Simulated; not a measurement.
Species: the radium ion Ra+. Configuration: [Rn] 6d1 (not the ground configuration). Calculated with a radial shooting solver on a logarithmic mesh with Libxc functionals: non-relativistic Kohn-Sham, PBE, spin-polarised, spherical densities, point nucleus; open shells are filled with parallel spins first (spin-orbit coupling, left out, can overturn this in heavy ions); relativity is left out, which matters for an element this heavy.

Normalised radial functions P(r) = r R(r), r in bohr:

r         6p down
0.000915   0.0005
0.00125    0.0009
0.001721   0.0017
0.002352   0.0031
0.003213   0.0056
0.004425   0.0101
0.006045   0.0176
0.008258   0.0297
0.01137    0.0487
0.01554    0.0748
0.02123    0.1059
0.02923    0.1330
0.03993    0.1338
0.05455    0.0820
0.07513   -0.0357
0.1026    -0.1623
0.1402    -0.1787
0.1931     0.0059
0.2638     0.2406
0.3604     0.2127
0.4963    -0.1543
0.678     -0.4172
0.9263    -0.1698
1.276      0.4249
1.743      0.7892
2.381      0.6993
3.279      0.3668
4.479      0.1195
6.119      0.0213
8.427      0.0016
11.51      0.0000

6p down: eigenvalue -20.408 eV, 4 radial nodes at r = 0.0691, 0.192, 0.441, 1.02 bohr, <r> = 2.15 bohr, 90 % of the charge inside 3.11 bohr.

Timing: the calculation behind this took 0.19 s on one thread (processor not recorded).
